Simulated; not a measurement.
Results of a calculation; reference values are marked as such.
All-electron atom: Ca+ in [Ar] 4s1 (the NIST ground configuration). Code: a radial shooting solver on a logarithmic mesh with Libxc functionals. Model: non-relativistic Kohn-Sham, SCAN, spin-unpolarised, spherical densities, point nucleus; meta-GGA in the generalised Kohn-Sham scheme.

Local quantities along the radius. ELF = 1/(1 + alpha^2) is the electron localisation function; alpha = (tau - tau_W)/tau_unif compares the Pauli kinetic energy density with that of the uniform gas.

r (bohr),ELF,alpha
0.00252,1.000,0.01226
0.003308,1.000,0.01278
0.004342,1.000,0.01351
0.005745,1.000,0.01457
0.00754,1.000,0.01606
0.009897,1.000,0.01824
0.01299,1.000,0.02158
0.01705,0.999,0.02693
0.02256,0.999,0.03641
0.02961,0.997,0.05358
0.03887,0.992,0.08875
0.05102,0.972,0.1697
0.06697,0.876,0.3759
0.0879,0.555,0.8950
0.1163,0.272,1.637
0.1527,0.331,1.423
0.2004,0.641,0.7479
0.263,0.829,0.4545
0.3452,0.841,0.4342
0.4568,0.515,0.9698
0.5996,0.105,2.918
0.787,0.409,1.203
1.033,0.854,0.4135
1.356,0.863,0.3979
1.794,0.610,0.7989
2.355,0.092,3.137
3.091,0.103,2.956
4.057,0.858,0.4064
5.325,0.996,0.06499
7.046,1.000,0.01143
9.249,1.000,0.002951

On this mesh the ELF has minima near r = 0.13, 0.60, 2.7 bohr, which separate the shells, and maxima near 0.30 (0.85), 1.2 (0.88).

Cost: the run behind this took 0.17 s on one thread (processor not recorded).
